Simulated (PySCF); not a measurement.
Atomic charges by several schemes

In(OCMe2)Cl3, C₃H₆Cl₃InO.
Geometry (PBE0-D3(BJ)/def2-SVP, Å), atoms numbered from 1 in this order:
```xyz
14
C3H6Cl3InO angstrom
In    -0.500   -0.997   -2.304
O     -0.447   -0.919   -0.060
C     -0.007   -0.037    0.679
C     -0.109   -0.215    2.153
C      0.619    1.197    0.130
H      0.894   -0.143    2.603
H     -0.702    0.613    2.575
H     -0.574   -1.177    2.398
H     -0.110    1.692   -0.535
H      1.464    0.898   -0.515
H      0.959    1.889    0.909
Cl     1.826   -0.842   -2.645
Cl    -1.696    0.996   -2.668
Cl    -1.635   -2.996   -2.675
```

Density: PBE0/pcSseg-1 (def2-TZVP on In) (PySCF); schemes: Mulliken and ESP-fitted. The structure is a single PBE0-D3(BJ)/def2-SVP conformer in the gas phase; no vibrational or solvent corrections. Atoms past krypton carry effective core potentials; spin–orbit coupling is left out.

Question: Tabulate the Mulliken and ESP-fitted charges.

Answer: In e:

| atom | environment | Mulliken | ESP-fitted |
| --- | --- | --- | --- |
| In1 | indium bonded to 3 Cl and O | +0.886 | +0.643 |
| O2 | oxygen bonded to C and In | -0.468 | -0.439 |
| C3 | carbon bonded to 2 C and O | +0.173 | +0.755 |
| C4 | carbon bonded to C and 3 H | -0.250 | -0.554 |
| C5 | carbon bonded to C and 3 H | -0.315 | -0.569 |
| H6 | hydrogen on C4 | +0.164 | +0.173 |
| H7 | hydrogen on C4 | +0.165 | +0.174 |
| H8 | hydrogen on C4 | +0.166 | +0.176 |
| H9 | hydrogen on C5 | +0.202 | +0.170 |
| H10 | hydrogen on C5 | +0.201 | +0.170 |
| H11 | hydrogen on C5 | +0.146 | +0.175 |
| Cl12 | chlorine bonded to In | -0.365 | -0.299 |
| Cl13 | chlorine bonded to In | -0.365 | -0.305 |
| Cl14 | chlorine bonded to In | -0.342 | -0.268 |

Mean size of the charges over all atoms: ESP-fitted 0.348 e, Mulliken 0.301 e. Each set sums to the total charge, 0, to within 0.001 e. The Mulliken scheme gives each basis function's population to the atom it is centred on and halves the overlap population of two atoms between them.

Lowest charge. The schemes don't all agree: Mulliken O2 (-0.468); ESP-fitted C5 (-0.569).

Highest charge. The schemes don't all agree: Mulliken In1 (+0.886); ESP-fitted C3 (+0.755).

Question: How many electrons does the ESP-fitted scheme count on Cl13?

Answer: Z − q = 17 − (-0.305) = 17.305.

Question: Sum the charges by element, for elements with more than one atom.

Answer: 
```
element  atoms  Mulliken  ESP-fitted
      C      3    -0.392      -0.367
      H      6    +1.045      +1.037
     Cl      3    -1.071      -0.873
```

These values come from a run that also computed NMR shieldings. Hardware: Intel Xeon at 2.50 GHz, one thread, shared host with 64 logical CPUs at a one-minute load of 56. Cost: 2.3 min (grids of density and orbitals included), 1.3 GiB resident at most.
